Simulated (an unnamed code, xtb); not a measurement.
# A geometry optimisation of C4H10BF with r2SCAN-D4/def2-SVP

The starting geometry of this gas-phase singlet was built from a drawn formula by distance geometry and a force field; its bonds are those of `CC[C+](C)[BH2-]F`.

```yaml
atoms:
  - { symbol: C, position_ang: [-1.6378, 0.8210, -1.7493] }
  - { symbol: C, position_ang: [-0.3069, 1.5306, -1.6795] }
  - { symbol: C, position_ang: [0.6492, 0.7888, -0.7954] }
  - { symbol: C, position_ang: [0.4592, 0.7406, 0.6457] }
  - { symbol: B, position_ang: [1.9513, 0.1381, -1.4579] }
  - { symbol: F, position_ang: [1.5428, -0.8729, -2.4134] }
  - { symbol: H, position_ang: [-2.0987, 0.7500, -0.7809] }
  - { symbol: H, position_ang: [-1.4629, -0.2362, -2.2045] }
  - { symbol: H, position_ang: [-2.3578, 1.3786, -2.4234] }
  - { symbol: H, position_ang: [0.1111, 1.6800, -2.6670] }
  - { symbol: H, position_ang: [-0.4790, 2.5553, -1.2915] }
  - { symbol: H, position_ang: [0.3503, -0.3399, 0.9697] }
  - { symbol: H, position_ang: [-0.4094, 1.2980, 0.9637] }
  - { symbol: H, position_ang: [1.3581, 1.1282, 1.2042] }
  - { symbol: H, position_ang: [2.5969, 0.9234, -2.0192] }
  - { symbol: H, position_ang: [2.5920, -0.4031, -0.6168] }
```

Predict what it relaxes into with r2SCAN-D4/def2-SVP.

It rearranges to `CC[C@@H](C)BF`. Contacts that open: B5–H15 (1.16 → 2.08 Å). Contacts that close: C3–H15 (2.30 → 1.12 Å).

The energy falls by 2.95 eV over 18 steps:

```csv
step,E − E(last) (eV)
1,2.953
3,2.263
5,1.867
7,1.275
9,0.474
10,0.197
12,0.043
14,0.003
16,0.001
18,0.000
```

Final geometry (Å):

```xyz
16

C    -1.4648    0.6135   -1.7467
C    -0.2487    1.5367   -1.7370
C     0.9272    1.0065   -0.8987
C     0.6238    0.8921    0.6012
B     1.6169   -0.2683   -1.4918
F     1.4700   -0.5677   -2.7813
H    -1.8886    0.4802   -0.7384
H    -1.2035   -0.3847   -2.1364
H    -2.2655    1.0163   -2.3863
H     0.0943    1.6920   -2.7744
H    -0.5469    2.5327   -1.3601
H    -0.1397    0.1245    0.8065
H     0.2488    1.8457    1.0093
H     1.5230    0.6125    1.1723
H     1.7608    1.7434   -1.0009
H     2.3513   -0.9949   -0.8531
```

From the same start GFN2-xTB reaches the same bonding as this run.

The end wasn't checked by frequencies. Run with the unnamed code, 67 s on 2 threads of Arm Neoverse V1, with other jobs on the host.
